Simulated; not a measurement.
At-, configuration [Rn].

Method: scalar-relativistic Kohn-Sham, PBEsol, spin-polarised, spherical densities, finite nucleus; Fermi nuclear charge, rms radius 5.5391 fm; Watson sphere of charge +1 and radius 4.77 bohr; computed with a radial shooting solver on a logarithmic mesh with Libxc functionals.

Energy parts (eV; the electron-nucleus part includes the sphere):
| part | energy |
|---|---|
| total | -622382.87 |
| kinetic | 709894.04 |
| electron-nucleus | -1559139.48 |
| Hartree | 237893.24 |
| exchange-correlation | -11030.67 |

Orbitals (lengths in bohr, moments of r in powers of bohr):
orbital  occ.  eigenvalue (eV)       <r^4>
1s          2        -95822.68   2.957e-07
2s          2        -17372.04  0.00004201
2p          6        -14783.29  0.00003571
3s          2        -4236.836    0.001497
3p          6        -3502.001    0.001699
3d         10        -2784.634    0.001305
4s          2        -995.6922     0.03190
4p          6        -754.9011     0.04315
4d         10        -486.2583     0.05662
4f         14        -192.2886     0.08091
5s          2        -184.0846      0.6894
5p          6        -114.5392       1.189
5d         10         -37.3702       3.437
6s          2         -17.4515       30.57
6p          6          -5.3266       151.0

The highest occupied level is 6p at -5.327 eV. Summed over all electrons, <r^2> = 92.23 bohr^2, which gives a Langevin (diamagnetic) susceptibility term of -73 x 10^-6 cm^3/mol.

Run time: the run behind this took 0.45 s (wall time) on one thread (processor not recorded).
